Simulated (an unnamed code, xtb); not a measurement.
## Two isomers of C5H11AlS

Structure X is `C[S][Al]1[CH2]CC[CH2]1`, a singlet and structure Y is `C[C@@H]1CCC[S][AlH]1`, a singlet. Both are isolated molecules in the gas phase, relaxed with B3LYP/def2-SVP, each in the lowest conformer that the search found.

X (Å):

```csv
atom,x (Å),y (Å),z (Å)
C,-4.0036,0.1611,-1.0343
C,-1.4857,-0.2651,2.0300
C,-0.1641,-0.8408,2.6061
C,1.0640,-0.3987,1.7709
C,0.8664,-0.7017,0.2617
Al,-1.0652,-0.3471,0.1017
S,-2.2995,-0.1179,-1.6936
H,-4.0334,0.1495,0.0638
H,-4.6630,-0.6290,-1.4194
H,-4.3641,1.1353,-1.3926
H,-1.6126,0.7891,2.3438
H,-2.3738,-0.8038,2.3970
H,-0.2151,-1.9460,2.5915
H,-0.0197,-0.5587,3.6642
H,1.9785,-0.8718,2.1709
H,1.2029,0.6907,1.9064
H,1.0725,-1.7694,0.0547
H,1.5530,-0.1266,-0.3793
```

Y (Å):

```xyz
18

C    -2.0154    1.1922   -0.3211
C    -2.1533   -0.1236    0.4736
C    -1.4753   -0.0439    1.8634
C     0.0554   -0.2249    1.8843
C     0.5642   -1.6678    1.8362
Al   -1.5005   -1.6842   -0.5514
S     0.2657   -2.6604    0.2846
H    -2.4372    2.0459    0.2416
H    -0.9632    1.4455   -0.5380
H    -2.5423    1.1508   -1.2895
H    -3.2360   -0.2861    0.6408
H    -1.7147    0.9358    2.3200
H    -1.9208   -0.7983    2.5377
H     0.4469    0.2076    2.8226
H     0.5220    0.3591    1.0706
H     1.6574   -1.6808    1.9577
H     0.1389   -2.2491    2.6700
H    -2.0860   -2.2487   -1.9098
```

Quicker runs give these differences E(Y) − E(X): GFN2-xTB −13.5 kcal/mol; HF/STO-3G +3.7 kcal/mol (at GFN2-xTB geometries); r2SCAN-D4/def2-SVP +3.4 kcal/mol (at GFN2-xTB geometries).

Q: Which of the two would you expect CCSD(T)/def2-SVP + ΔMP2/def2-TZVPP electronic energies to favour?

A: Not settled: CCSD(T)/def2-SVP + ΔMP2/def2-TZVPP gives E(Y) − E(X) = +2.7 kcal/mol, but this leans on the basis-set step: CCSD(T) alone gives −0.6 kcal/mol.

The same difference at several levels:

| level | geometry | E(Y) − E(X) (kcal/mol) | departure from the last row (kcal/mol) | job, with rough time for the two |
| --- | --- | --- | --- | --- |
| GFN2-xTB | GFN2-xTB | −13.5 | −16.2 | optimisation |
| HF/STO-3G | GFN2-xTB | +3.7 | +0.9 | single point, 0.4 s |
| r2SCAN-D4/def2-SVP | GFN2-xTB | +3.4 | +0.6 | single point, 4.7 s |
| B3LYP/def2-SVP | B3LYP/def2-SVP | +2.3 | −0.4 | optimisation, 72 s |
| HF/def2-SVP | B3LYP/def2-SVP | +1.5 | −1.2 | part of the CCSD(T) run |
| MP2/def2-SVP | B3LYP/def2-SVP | −0.2 | −2.9 | part of the CCSD(T) run |
| CCSD(T)/def2-SVP | B3LYP/def2-SVP | −0.6 | −3.3 | single point |
| CCSD(T)/def2-SVP + ΔMP2/def2-TZVPP | B3LYP/def2-SVP | +2.7 |  | single point, 98 s |

As drawn, Y has 1 C–C, 1 Al–H in place of 1 C–Al, 1 C–H. Structure X has a 5-membered ring, Y a 6-membered ring.

GFN2-xTB, CCSD(T)/def2-SVP put the two in the other order. MP2/def2-SVP finds them nearly level. The largest departure from CCSD(T)/def2-SVP + ΔMP2/def2-TZVPP is that of GFN2-xTB, 16.2 kcal/mol. The last row adds to CCSD(T) the change of the MP2 difference between the two basis sets, here +3.3 kcal/mol, a large step that makes the value less sure.

With thermal terms from frequencies at re-optimised GFN2-xTB minima (ideal gas, soft modes damped towards free rotors, one conformer each, 298.15 K, 1 atm): on the last row, ΔE + ΔZPE = +2.2, ΔH = +1.8, ΔG = +3.0 kcal/mol.

The correlated steps freeze 15 core orbitals. Mirror images aren't counted in ΔG. Programs: unnamed code, xtb 6.7.1; the last row on 4 threads of Arm Neoverse V2 on a shared host.
